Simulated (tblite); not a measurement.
C10H42B40 (borane linked) at step 18 of a GFN2-xTB optimisation (tblite, gas phase), coordinates in Å:

```
  1 C     0.000   -0.002   11.836
  2 B     1.306   -0.002   10.831
  3 B    -0.003    1.309   10.826
  4 B    -1.306    0.000   10.827
  5 B     0.000   -1.307   10.827
  6 B     0.919    0.919    9.339
  7 B    -0.920    0.918    9.339
  8 B    -0.921   -0.920    9.338
  9 B     0.918   -0.920    9.341
 10 C     0.000    0.003    8.357
 11 H     0.000    0.000   12.970
 12 H     2.375    0.001   11.315
 13 H     0.001    2.379   11.313
 14 H    -2.377    0.000   11.314
 15 H     0.001   -2.378   11.312
 16 H     1.674    1.673    8.870
 17 H    -1.675    1.674    8.872
 18 H    -1.676   -1.672    8.870
 19 H     1.675   -1.675    8.870
 20 C    -0.001    0.002    6.872
 21 B     1.307   -0.002    5.902
 22 B     0.001    1.306    5.902
 23 B    -1.307    0.000    5.901
 24 B     0.001   -1.305    5.900
 25 B     0.913    0.913    4.391
 26 B    -0.910    0.915    4.390
 27 B    -0.913   -0.913    4.390
 28 B     0.914   -0.913    4.391
 29 C    -0.001   -0.002    3.353
 30 H     2.369   -0.001    6.403
 31 H    -0.001    2.369    6.405
 32 H    -2.369    0.002    6.404
 33 H    -0.001   -2.368    6.406
 34 H     1.693    1.693    3.998
 35 H    -1.691    1.694    4.001
 36 H    -1.693   -1.692    4.001
 37 H     1.692   -1.694    4.002
 38 C    -0.001    0.001    1.822
 39 B     1.281    0.001    0.781
 40 B     0.002    1.280    0.783
 41 B    -1.280    0.000    0.781
 42 B    -0.002   -1.282    0.783
 43 B     0.907    0.907   -0.783
 44 B    -0.905    0.907   -0.783
 45 B    -0.905   -0.907   -0.782
 46 B     0.906   -0.906   -0.782
 47 C     0.001   -0.001   -1.822
 48 H     2.377   -0.003    1.195
 49 H     0.001    2.377    1.195
 50 H    -2.377    0.001    1.195
 51 H     0.000   -2.378    1.198
 52 H     1.682    1.683   -1.197
 53 H    -1.681    1.683   -1.196
 54 H    -1.680   -1.682   -1.193
 55 H     1.681   -1.681   -1.194
 56 C    -0.001    0.000   -3.353
 57 B     1.290    0.003   -4.391
 58 B     0.000    1.290   -4.386
 59 B    -1.291    0.001   -4.393
 60 B     0.001   -1.293   -4.389
 61 B     0.925    0.923   -5.902
 62 B    -0.925    0.924   -5.900
 63 B    -0.924   -0.924   -5.900
 64 B     0.923   -0.925   -5.902
 65 C     0.002    0.004   -6.872
 66 H     2.396   -0.002   -4.002
 67 H    -0.001    2.394   -3.998
 68 H    -2.394    0.000   -4.003
 69 H     0.004   -2.394   -3.997
 70 H     1.674    1.674   -6.406
 71 H    -1.673    1.678   -6.404
 72 H    -1.676   -1.675   -6.406
 73 H     1.674   -1.675   -6.407
 74 C     0.000    0.000   -8.357
 75 B     1.298    0.001   -9.338
 76 B    -0.003    1.300   -9.338
 77 B    -1.300    0.000   -9.340
 78 B    -0.001   -1.300   -9.340
 79 B     0.924    0.924  -10.827
 80 B    -0.924    0.925  -10.827
 81 B    -0.924   -0.924  -10.827
 82 B     0.924   -0.923  -10.829
 83 C     0.001   -0.001  -11.836
 84 H     2.367    0.004   -8.870
 85 H     0.004    2.366   -8.871
 86 H    -2.366   -0.004   -8.871
 87 H     0.000   -2.367   -8.870
 88 H     1.683    1.680  -11.313
 89 H    -1.683    1.678  -11.314
 90 H    -1.682   -1.683  -11.311
 91 H     1.679   -1.682  -11.314
 92 H    -0.001    0.000  -12.969
```

Task: What are the forces on the atoms (eV/Å)?

Result: 
```
  1 C    -0.01    0.05   -0.32
  2 B    -0.23    0.03    0.22
  3 B     0.03   -0.24    0.29
  4 B     0.18    0.00    0.29
  5 B     0.00    0.16    0.28
  6 B    -0.03   -0.03    0.22
  7 B     0.02   -0.01    0.23
  8 B     0.08    0.08    0.23
  9 B     0.00    0.01    0.17
 10 C    -0.01   -0.06   -0.21
 11 H    -0.01   -0.01   -1.69
 12 H    -0.01   -0.01    0.06
 13 H    -0.01   -0.05    0.04
 14 H     0.04    0.00    0.04
 15 H    -0.01    0.05    0.04
 16 H     0.09    0.09   -0.19
 17 H    -0.10    0.10   -0.20
 18 H    -0.11   -0.12   -0.21
 19 H     0.06   -0.06   -0.17
 20 C     0.02   -0.03    0.29
 21 B    -0.14    0.03   -0.19
 22 B    -0.01   -0.11   -0.20
 23 B     0.14    0.01   -0.18
 24 B    -0.01    0.09   -0.14
 25 B     0.01   -0.02    0.12
 26 B    -0.01   -0.03    0.15
 27 B     0.03    0.03    0.15
 28 B    -0.05    0.04    0.13
 29 C     0.01    0.03   -0.31
 30 H    -0.04    0.00   -0.02
 31 H     0.01   -0.06   -0.03
 32 H     0.06    0.00   -0.03
 33 H     0.00    0.09   -0.05
 34 H    -0.02   -0.02   -0.34
 35 H     0.01    0.00   -0.36
 36 H    -0.01   -0.01   -0.36
 37 H     0.01   -0.01   -0.36
 38 C     0.02   -0.04    0.15
 39 B    -0.03   -0.03   -0.29
 40 B    -0.02    0.00   -0.31
 41 B     0.01    0.01   -0.30
 42 B     0.02    0.03   -0.29
 43 B    -0.02   -0.03    0.30
 44 B     0.03   -0.04    0.29
 45 B     0.03    0.05    0.31
 46 B    -0.03    0.04    0.30
 47 C    -0.03    0.02   -0.16
 48 H     0.00    0.01    0.18
 49 H     0.00    0.00    0.18
 50 H     0.00    0.00    0.18
 51 H     0.00    0.03    0.17
 52 H    -0.02   -0.03   -0.17
 53 H     0.02   -0.02   -0.17
 54 H    -0.01    0.00   -0.19
 55 H     0.01   -0.01   -0.19
 56 C     0.02   -0.02    0.32
 57 B     0.04   -0.04   -0.13
 58 B     0.00    0.02   -0.17
 59 B     0.03   -0.03   -0.11
 60 B     0.00    0.07   -0.14
 61 B    -0.10   -0.08    0.21
 62 B     0.10   -0.09    0.15
 63 B     0.11    0.11    0.13
 64 B    -0.11    0.11    0.18
 65 C    -0.06   -0.09   -0.27
 66 H    -0.05    0.01    0.34
 67 H     0.00   -0.02    0.35
 68 H    -0.01    0.00    0.36
 69 H    -0.01   -0.01    0.35
 70 H    -0.03   -0.03    0.04
 71 H     0.04   -0.05    0.04
 72 H     0.06    0.06    0.04
 73 H    -0.04    0.04    0.04
 74 C    -0.01    0.02    0.23
 75 B     0.02    0.00   -0.22
 76 B     0.03   -0.07   -0.25
 77 B     0.04   -0.01   -0.19
 78 B     0.01    0.05   -0.20
 79 B    -0.15   -0.15   -0.28
 80 B     0.15   -0.17   -0.29
 81 B     0.13    0.14   -0.29
 82 B    -0.15    0.13   -0.26
 83 C    -0.03    0.02    0.37
 84 H     0.10    0.00    0.18
 85 H    -0.02    0.17    0.22
 86 H    -0.15    0.01    0.20
 87 H     0.00   -0.14    0.20
 88 H    -0.03   -0.02   -0.04
 89 H     0.03   -0.01   -0.05
 90 H     0.04    0.04   -0.04
 91 H    -0.01    0.02   -0.04
 92 H     0.01    0.00    1.66
```

Cost: the GFN2-xTB geometry optimisation behind this (92 atoms in its input) took 3.2 s (wall time) on 8 threads of Arm Neoverse V2, with a peak memory of 0.18 GiB. The host was shared, so the time is rough.
